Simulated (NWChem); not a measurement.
Species: CH₈BP; SMILES of its parts BC.P

```xyz
11

B      0.7191    -0.6482     0.0004
H      1.4075    -0.5584    -1.0122
H      1.4070    -0.5583     1.0132
C     -0.4034    -1.8065     0.0003
H      0.1108    -2.7824     0.0003
H     -1.0542    -1.7992    -0.8905
H     -1.0542    -1.7993     0.8911
P     -0.1137     1.1178     0.0003
H     -0.9595     1.4849     1.0793
H     -0.9577     1.4858    -1.0798
H      0.7698     2.2242     0.0015
```
Atoms are numbered in this order, from 1.

Computed with NWChem. STO-3G and 3-21G are far too small for this property and stand as cheap habits. Geometry: optimised at PBE0/def2-SVP. GIAO values for the isolated, static molecule; σ is the absolute isotropic shielding, δ = σ(reference) − σ with the isolated reference molecule computed at the same levels (11B: boron trifluoride, 13C: tetramethylsilane, 1H: tetramethylsilane, 31P: phosphine).

Question: Estimate the computed values for Hartree-Fock/STO-3G. Quantities: δ B1 (ppm); δ H2 (ppm); δ C4 (ppm); δ H5 (rotor mean) (ppm); δ P8 (ppm); δ H9 (rotor mean) (ppm).

Answer: 
```json
{
 "δ B1 (ppm)": "-33.0",
 "δ H2 (ppm)": "0.79",
 "δ C4 (ppm)": "6.8",
 "δ H5 (rotor mean) (ppm)": "-0.37",
 "δ P8 (ppm)": "3.5",
 "δ H9 (rotor mean) (ppm)": "2.04"
}
```
